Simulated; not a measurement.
Pu64+, 30 electrons, occupied as [Ar] 3d10 4s2.

Calculated with a radial shooting solver on a logarithmic mesh with Libxc functionals: Dirac Kohn-Sham, relativistic LDA (MacDonald-Vosko exchange, VWN5 correlation), spin-unpolarised, spherical densities, finite nucleus; Fermi nuclear charge, rms radius 5.8948 fm.

Energy parts (hartree):
total: -25978.2736
kinetic: 32679.7139
electron-nucleus: -62413.9651
Hartree: 4008.7718
exchange-correlation: -252.7942

Orbitals (lengths in bohr, moments of r in powers of bohr):
\begin{tabular}{lrrrr}
orbital & occ. & eigenvalue (hartree) & <r^4> & small-component weight \\ \hline
1s1/2 & 2 & -4593.747 & 1.783e-07 & 1.33e-01 \\
2s1/2 & 2 & -984.9274 & 0.00002364 & 3.16e-02 \\
2p1/2 & 2 & -957.7284 & 0.00001337 & 3.17e-02 \\
2p3/2 & 4 & -802.8217 & 0.00002589 & 2.67e-02 \\
3s1/2 & 2 & -352.4256 & 0.0007741 & 1.13e-02 \\
3p1/2 & 2 & -340.2902 & 0.0006450 & 1.13e-02 \\
3p3/2 & 4 & -302.6680 & 0.001013 & 9.84e-03 \\
3d3/2 & 4 & -284.0126 & 0.0006165 & 9.67e-03 \\
3d5/2 & 6 & -276.2630 & 0.0007005 & 9.32e-03 \\
4s1/2 & 2 & -175.6006 & 0.01031 & 5.30e-03 \\
\end{tabular}

The highest occupied level is 4s1/2 at -4778.3 eV. Summed over all electrons, <r^2> = 0.5863 bohr^2, which gives a Langevin (diamagnetic) susceptibility term of -0.464 x 10^-6 cm^3/mol.

Time and hardware: the run behind this took 0.07 s of wall time on one thread (processor not recorded).
